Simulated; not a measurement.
U I, configuration [Rn] 5f5 6d1 (not the ground configuration). Calculated with a radial shooting solver on a logarithmic mesh with Libxc functionals: Dirac Kohn-Sham, LDA (Slater exchange, Perdew-Wang correlation), spin-unpolarised, spherical densities, finite nucleus; open shells fill j = l - 1/2 first; Fermi nuclear charge, rms radius 5.8571 fm.

Radial electron density D(r) = 4 pi r^2 rho(r):

| r (bohr) | D(r) (e/bohr) |
|---|---|
| 0.0005464 | 9.997 |
| 0.0008021 | 17.03 |
| 0.001168 | 27.97 |
| 0.001715 | 44.83 |
| 0.002518 | 68.45 |
| 0.003697 | 97.47 |
| 0.005385 | 125.2 |
| 0.007905 | 141.7 |
| 0.01161 | 137.7 |
| 0.01704 | 125.5 |
| 0.02482 | 138.2 |
| 0.03644 | 173.3 |
| 0.05349 | 165.9 |
| 0.07853 | 144.6 |
| 0.1144 | 172.5 |
| 0.1679 | 127.3 |
| 0.2465 | 115.3 |
| 0.362 | 103.5 |
| 0.5272 | 45.94 |
| 0.774 | 34.29 |
| 1.136 | 16.71 |
| 1.668 | 8.856 |
| 2.43 | 3.334 |
| 3.567 | 0.7633 |
| 5.237 | 0.2117 |
| 7.689 | 0.06403 |
| 11.2 | 0.02211 |
| 16.44 | 0.01318 |
| 24.14 | 0.008293 |
| 35.44 | 0.001982 |

D(r) has 4 maxima, at r = 0.00884, 0.0421, 0.117, 0.292 bohr, and minima at 0.0180, 0.0743, 0.208 bohr, inside which lie 2.06, 10.90, 30.14 electrons.

Time and hardware: the calculation behind this needed 1.7 s (wall time) on one thread (processor not recorded).
